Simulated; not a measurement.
Reactions of CH7NSSi, SMILES `N[SiH2]CS`.

Computed with an electronic-structure code on PBE0-D4/def2-TZVP structures; ΔE is electronic, products minus reactants. CCSD(T)/CBS adds triple-zeta CCSD(T) − MP2 to the extrapolated MP2 energy (def2 sets, frozen cores). This one scheme is used for every species. For Mg outer-core shells are correlated without core-valence functions, which leaves a few kJ/mol of doubt a bond. Each species was taken in one conformer, which may not be the lowest. Close contacts that the SMILES don't draw, and that count in the energies: S···B 2.15 Å in `CBCS`.

Question: Order these by ΔE at CCSD(T)/CBS, lowest first. (Estimate.)
A. `N[SiH2]CS` → `CS[SiH2]N`
B. `N[SiH2]CS` + `CB[SiH2]OC` → `CO[SiH2][SiH2]N` + `CBCS`
C. `N[SiH2]CS` + H₂O → `N[SiH2]CO` + H₂S
D. `N[SiH2]CS` + `[SiH3]C[SiH2]Cl` → `N[SiH2]C[SiH2]Cl` + `[SiH3]CS`
E. `N[SiH2]CS` + `C[O][Mg][CH3]` → `C[SiH2]CS` + `C[O][Mg][NH2]`
F. `N[SiH2]CS` + `CCO` → `CCO[SiH2]N` + CH₃SH
G. `N[SiH2]CS` → `NC([SiH3])S`
H. `N[SiH2]CS` → `[SiH3]NCS`

Answer: F (-109.3 kJ/mol), A (-65.7 kJ/mol), B (-34.5 kJ/mol), E (-13.6 kJ/mol), D (+2.8 kJ/mol), C (+60.2 kJ/mol), H (+75.9 kJ/mol), G (+129.2 kJ/mol).

Largest T1 diagnostic: 0.011, for `CO[SiH2][SiH2]N`.

Wall-clock times of runs on species here (3 to 14 atoms): PBE0-D4/def2-TZVP relaxation (19 runs), 0.6 to 72 s each; PBE0-D4/def2-TZVP vibrational analysis (14 runs), 0.8 s to 3.8 min each. They ran on 2 to 4 threads of various AMD EPYC, Arm Neoverse and Intel Xeon processors (where recorded). Some hosts were shared, and the program was a development build.
